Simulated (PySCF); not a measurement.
## Peak assignment

Numbering as in the mapped SMILES `[CH2:1]=[CH:2][C@:3]1([C:4]([F:5])([F:6])[Cl:7])[CH2:8][O:9]1`. Each H is labelled by its parent atom. Ha(C1) is cis to C3; Ha(C8) is pro-R; Hb(C8) is pro-S; Hb(C1) is trans to C3.

Non-relativistic Hamiltonian, one computed conformer, in vacuum. PBE0/pcSseg-1 with gauge-including orbitals; GFN2-xTB structure; PySCF.

Referencing at the same level of theory: TMS for $^{13}$C, $^{1}$H.

Problem. Assign these signals to the numbered atoms. $^{13}$C{$^{1}$H} NMR (computed): δ 140.6, 139.1, 124.7, 60.8, 56.8.

Solution. 
```tsv
δ (ppm)	atoms	environment	reason
140.6	C4	fully substituted sp3 carbon bonded to Cl and 2 F	3 electronegative neighbours deshield it
139.1	C2	alkene CH	as expected for a trigonal carbon in a double bond
124.7	C1	terminal =CH2 carbon	the olefinic region
60.8	C3	epoxide ring carbon	pulled downfield by the heteroatom
56.8	C8	epoxide ring carbon	–
```

C4 and C2 lie closer than the usual error of such a calculation, so a measured spectrum could show them in the other order.

Problem. Assign these signals to the numbered atoms. $^{1}$H NMR (500 MHz, computed): δ 6.51 (m, 1H), 5.91 (m, 1H), 5.73 (m, 1H), 3.22 (m, 1H), 2.51 (m, 1H).

Solution. 
6.51 → H(C2), hydrogen on an alkene CH: a vinylic proton, deshielded by the sp2 carbon and the C=C anisotropy
5.91 → Ha(C1), hydrogen on a terminal =CH2 carbon: olefinic region
5.73 → Hb(C1), hydrogen on a terminal =CH2 carbon
3.22 → Ha(C8), hydrogen on an epoxide ring carbon: its carbon carries O, which withdraws density
2.51 → Hb(C8), hydrogen on an epoxide ring carbon

Carbons that carry Cl, above all several Cl atoms, come out too deshielded, partly because spin–orbit coupling is missing. Splittings by $^{19}$F in the carbon and heteronuclear signals aren't shown, as no couplings were computed. Shifts are as computed. Against solution values, carbons near 30 ppm lie about +3 ppm off and those near 130 ppm about +5 ppm; carbons on Cl a further +6 ppm. Of 1309 compounds with measured shifts, 239 miss one by over three times the rms of a fit or turn the order of signals round; such compounds aren't used in these exercises. Multiplicities follow the n + 1 count of equivalent neighbours, as no J values were calculated; m marks all less simple cases, F and P coupling included.

Cost: the PBE0/pcSseg-1 NMR shielding run behind this (14 atoms in its input) needed 53 s on one thread of Arm Neoverse N1, with a peak memory of 0.83 GiB. The host was shared with other jobs, which can slow a run.
